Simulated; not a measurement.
A nudged elastic band was laid between two geometries of C2H2SSe (6 atoms, charge 0, multiplicity 1).

These are results of RKS r2SCANh-D4/def2-SVP, not measurements.

| Item | Value |
| --- | --- |
| movable images | 5 |
| climbing image | yes |
| spring | 5.0 eV/Å² |
| optimiser | quadratic models (default) |
| start path | through a guess of the saddle point |
| force threshold | 0.03 eV/Å |
| iteration limit | 60 |
| end points | relaxed |

First end point:

```xyz
6
Properties=species:S:1:pos:R:3
S -0.375 -2.253 0.376
C -0.357 -0.703 -0.009
C 0.400 0.534 0.045
Se -1.374 0.663 -0.851
H 1.268 0.642 -0.614
H 0.480 1.053 1.007
```

Last end point:

```xyz
6
Properties=species:S:1:pos:R:3
S -0.456 -2.552 0.532
C -0.226 -1.012 0.508
C -0.037 0.289 0.465
Se -0.448 1.161 -1.186
H 0.933 1.184 -1.704
H 0.276 0.867 1.338
```

(1) What changes between the two ends?

(2) What energy profile does the band end with?

(3) What is the geometry of the highest image?

(4) What are the harmonic wavenumbers there?

Results:

(1) Bonds broken: C2–Se4, C3–H5. Bonds formed: Se4–H5.

(2) It converged. The highest image is number 3 of 0 to 6, 38.9 kcal/mol above the first end and 33.3 kcal/mol above the last; the last end lies 5.6 kcal/mol above the first. A vibrational analysis at the climbing image gives one clearly imaginary mode, 725i cm⁻¹: a first-order saddle point. The orbitals stay closed-shell, which can raise the energy where a bond breaks towards radicals; this wasn't checked here.

| image | path coordinate (Å) | energy (kcal/mol) | C2–Se4 (Å) | C3–H5 (Å) | Se4–H5 (Å) |
| --- | --- | --- | --- | --- | --- |
| 0 | 0.00 | 0.0 | 1.90 | 1.10 | 2.65 |
| 1 | 0.47 | 17.6 | 2.32 | 1.08 | 2.40 |
| 2 | 0.94 | 34.8 | 2.74 | 1.11 | 2.15 |
| 3 | 1.41 | 38.9 | 2.87 | 1.29 | 1.67 |
| 4 | 1.84 | 26.3 | 2.80 | 1.80 | 1.48 |
| 5 | 2.26 | 9.8 | 2.75 | 2.26 | 1.46 |
| 6 | 2.69 | 5.6 | 2.76 | 2.54 | 1.47 |

(3) 
```xyz
6
Properties=species:S:1:pos:R:3:forces:R:3
S -0.398 -2.453 0.456 0.00 0.00 0.01
C -0.140 -0.928 0.380 0.00 -0.01 -0.01
C 0.108 0.376 0.238 0.00 0.01 0.00
Se -0.734 1.297 -1.335 0.00 0.00 0.00
H 0.736 0.659 -0.857 0.00 0.00 0.00
H 0.470 0.986 1.071 0.00 0.00 0.00
```

(4) 725i, 103, 331, 404, 572, 661, 864, 901, 1147, 1793, 1924, 3197 cm⁻¹.

The run took 4.3 min on 2 threads of Arm Neoverse V2, with other jobs on the host, peak memory 0.21 GiB.
